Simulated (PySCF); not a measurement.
## Run times: polonium in x2c-TZVPPall

Measured wall times of calculations with PySCF 2.14 in x2c-TZVPPall (11s7p6d3f, 83 functions), with the spin-free X2C one-electron Hamiltonian (Gaussian nucleus), run from one Python driver. Hardware: 1 thread of Neoverse-V1 on a shared host, 1.3 GiB allowed. The two-electron integrals over 83 functions were computed once and kept in memory (6.3 CPU seconds with the set-up); the times below exclude them. Kohn-Sham runs start from converged Hartree-Fock orbitals.

Launch command (the driver calls PySCF for each step listed in the task file):

```bash
OMP_NUM_THREADS=1 python atomrun2.py TASK.json OUT
```

```csv
species,step,iterations,wall time (s)
Po²⁺ [Xe] 4f14 5d10 6s2 6p2,UHF with spin-orbit constants,6,1
Po²⁺ [Xe] 4f14 5d10 6s2 6p2,LDA,6,2.1
Po²⁺ [Xe] 4f14 5d10 6s2 6p2,PBE,6,4.2
Po²⁺ [Xe] 4f14 5d10 6s2 6p2,PBE0,6,4.5
Po²⁺ [Xe] 4f14 5d10 6s2 6p2,r2SCAN,6,8
Po²⁺ [Xe] 4f14 5d10 6s2 6p2,wB97M-V,6,15
Po²⁺ [Xe] 4f14 5d10 6s2 6p2,revPBE,6,4.3
Po²⁺ [Xe] 4f14 5d10 6s2 6p2,r2SCANh,6,8.4
Po²⁺ [Xe] 4f14 5d10 6s2 6p2,ROHF,5,0.37
Po²⁺ [Xe] 4f14 5d10 6s2 6p2,MP2 (4 electrons),,0.23
Po²⁺ [Xe] 4f14 5d10 6s2 6p2,MP2 (22 electrons),,0.49
```

Peak memory of the process: 0.47 GiB. Times on a shared host vary from run to run.
